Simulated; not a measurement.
Sb3+, configuration [Kr] 4d10 5s1.5 4f0.5 (fractional occupations, a model configuration).

Method: scalar-relativistic Kohn-Sham, r2SCAN, spin-polarised, spherical densities, finite nucleus; open shells are filled with parallel spins first (spin-orbit coupling, left out, can overturn this in heavy ions); meta-GGA in the generalised Kohn-Sham scheme; Fermi nuclear charge, rms radius 4.6802 fm; computed with a radial shooting solver on a logarithmic mesh with Libxc functionals.

Energy parts (Ry):
total: -12959.65357
kinetic: 13554.60927
electron-nucleus: -31230.53097
Hartree: 5055.81826
exchange-correlation: -339.55013

Orbitals (lengths in bohr, moments of r in powers of bohr; r(90%) holds 90 % of the orbital's charge):
orbital  occ.  eigenvalue (Ry)  r(90%)      <r^4>   <1/r>     <r^2>
1s up       1        -2233.808  0.0511  3.131e-06   54.32  0.001094
1s down     1        -2233.806  0.0511  3.131e-06   54.32  0.001094
2s up       1        -343.1070   0.189  0.0005401   12.43   0.01772
2s down     1        -343.1070   0.189  0.0005401   12.43   0.01772
2p up       3        -308.0450   0.174  0.0003898   11.92   0.01401
2p down     3        -308.0445   0.174  0.0003898   11.92   0.01401
3s up       1        -69.63566   0.485    0.02359   4.437    0.1244
3s down     1        -69.63359   0.485    0.02358   4.437    0.1243
3p up       3        -58.12518   0.493    0.02497   4.216    0.1250
3p down     3        -58.12300   0.493    0.02496   4.216    0.1250
3d up       5        -40.59378   0.480    0.02251   3.976    0.1106
3d down     5        -40.59195   0.480    0.02251   3.976    0.1106
4s up       1        -13.56272    1.14     0.7444   1.750    0.7091
4s down     1        -13.55593    1.14     0.7429   1.750    0.7088
4p up       3        -10.02309    1.25      1.055   1.596    0.8288
4p down     3        -10.01542    1.25      1.049   1.597    0.8273
4d up       5         -4.85082    1.56      2.577   1.303     1.216
4d down     5         -4.83438    1.55      2.513   1.307     1.204
4f up     0.5         -0.84880    5.79      444.5  0.3464     16.08
5s up       1         -2.99392    2.88      29.70  0.6468     4.512
5s down   0.5         -2.91084    2.88      29.49  0.6494     4.494
5p up       0         -2.22259    3.39      56.15  0.5482     6.154
5p down     0         -2.13106    3.33      52.66  0.5535     6.002
6s up       0         -1.21666    6.00      570.5  0.3010     20.44

The highest occupied level is 4f up at -11.549 eV. The configuration is held as typed, so some empty levels lie below it. The density falls to 0.001 e/bohr^3 at r = 3.75 bohr. The electron density at the nucleus is 2.15e+05 e/bohr^3 (large components only).

Run time: the run behind this needed 0.29 s on one thread (processor not recorded).
